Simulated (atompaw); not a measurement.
How hard is this cobalt (Co) PAW (atompaw) potential?

```json
{
 "Element": "Co",
 "Generator": "atompaw 4.2.0.5",
 "Type": "PAW",
 "Functional": "LDA (PW92)",
 "Relativity": "scalar-relativistic",
 "Frozen core": "[Ne]",
 "Valence charge": "17",
 "Reference configuration": "3s2 3p6 3d7 4s2 4p0",
 "Partial waves": "3s (bound): rc 0.95 bohr; 4s (bound): rc 1.25 bohr; 3p (bound): rc 1.25 bohr; 4p (bound, empty): rc 1.25 bohr; 3d (bound): rc 1.25 bohr; 3d channel at -0.05 Ry: rc 1.25 bohr",
 "Local potential": "troulliermartins scheme with l = 3 at 0.5 Ry, radius 0.85 bohr",
 "Core correction": "smooth core density matched at 1.20 bohr",
 "Augmentation charge": "besselshape compensation charge, radius 1.15 bohr; PAW radius 1.25 bohr; waves and projectors: custom polynom vanderbiltortho"
}
```

The pseudo-atom Hamiltonian at the reference potential is diagonalised in spherical Bessel functions j_l(qr) that vanish at 20 bohr, with q² up to the cutoff. All-electron valence levels (Ry): 3s -7.4875, 4s -0.4170, 3p -4.8153, 4p -0.1019, 3d -0.6219.

Question: How do the lowest levels (Ry) of each channel move with the cutoff, and are there ghosts?

Answer:

| cutoff (Ry) | s #1 | s #2 | p #1 | p #2 | d #1 | f #1 | f #2 | Σ f·Δε (mRy) |
| --- | --- | --- | --- | --- | --- | --- | --- | --- |
| 8 | -6.1205 | -0.2964 | -1.5892 | -0.0112 | 0.0619 | 0.1132 | 0.2404 | 27118.0 |
| 21 | -7.4222 | -0.4102 | -4.0910 | -0.0781 | 0.0588 | 0.1132 | 0.2404 | 9254.4 |
| 40 | -7.4840 | -0.4169 | -4.8004 | -0.1013 | -0.5118 | 0.1132 | 0.2404 | 867.1 |
| 70 | -7.4870 | -0.4170 | -4.8138 | -0.1018 | -0.6189 | 0.1132 | 0.2404 | 31.0 |
| 110 | -7.4874 | -0.4170 | -4.8152 | -0.1019 | -0.6216 | 0.1132 | 0.2404 | 2.9 |
| 200 | -7.4875 | -0.4170 | -4.8153 | -0.1019 | -0.6219 | 0.1132 | 0.2404 | 0.2 |
| 400 | -7.4875 | -0.4170 | -4.8153 | -0.1019 | -0.6219 | 0.1132 | 0.2404 | 0.0 |

Result: no extra level below or beside the all-electron valence levels (s, p, d, f tested); 10 mRy is reached at 100 Ry and 1 mRy at 160 Ry.

The atompaw run behind this needed 7.5 s on one thread (processor not recorded).
